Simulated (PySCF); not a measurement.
# Radiative rates from a computed spectrum

Compound: C4H8FNSi2.
SMILES: `N#C[C@@]1(F)CC[SiH2][SiH2]1`

Theory: PySCF 2.14.0, density-fitted response routines, TDDFT CAM-B3LYP/def2-SVPD, vertical, gas phase, core orbitals frozen in the response. Geometry: GFN2-xTB, one conformer, isolated molecule.

Computed singlets with f of 0.002 or more:

```
state  E (eV)       f
   S1    6.36   0.017
   S2    6.70   0.083
   S3    6.94   0.017
   S4    7.52   0.096
   S5    7.59   0.082
   S7    7.78  0.0041
   S8    7.91   0.129
```

**Question.** Give A, τ, |μ| and ∫σ dE for each state.

**Answer.** Relations used (vacuum, state to state): A = 0.6670 f ν̃² s⁻¹ (ν̃ in cm⁻¹); τ = 1/A; f = (2/3) ΔE |μ|² in atomic units; ∫σ dE = 109.76 f Mb·eV.

| state | A (s⁻¹) | τ | \|μ\| (D) | ∫σ dE (Mb·eV) |
| --- | --- | --- | --- | --- |
| S1 | 3.0×10⁷ | 34 ns | 0.84 | 1.9 |
| S2 | 1.6×10⁸ | 6.2 ns | 1.81 | 9.1 |
| S3 | 3.6×10⁷ | 28 ns | 0.81 | 1.9 |
| S4 | 2.4×10⁸ | 4.2 ns | 1.84 | 11 |
| S5 | 2.0×10⁸ | 4.9 ns | 1.68 | 9 |
| S7 | 1.1×10⁷ | 93 ns | 0.37 | 0.45 |
| S8 | 3.5×10⁸ | 2.9 ns | 2.07 | 14 |

Leading configurations: S1 H→L+1 (50%); S2 H→L (57%); S3 H→L+4 (41%); S4 H-1→L (39%); S5 H→L+2 (66%); S7 H→L+3 (31%); S8 H-4→L (23%) (H = HOMO, L = LUMO).

These lifetimes count emission to the ground state at the vertical energy alone; relaxation of the geometry and all other decay channels are left out.

**Question.** By what factor does the largest A in the list exceed the smallest?

**Answer.** S8 has 32 times the rate of S7.

**Question.** Which computed singlets stay under f = 0.002?

**Answer.** S6 (7.71 eV, f 0.0006).

**Question.** Suppose S1 emitted 0.3 eV lower with the same transition dipole. How would A change?

**Answer.** At fixed |μ|, A goes as the cube of the energy: (6.06/6.36)³ = 0.86, which makes τ about 39 ns.

On one thread of an Intel Xeon at 2.50 GHz, shared host with 64 logical CPUs at a one-minute load of 63, this took 2.7 min of wall time and 1.0 GiB of memory at its peak.
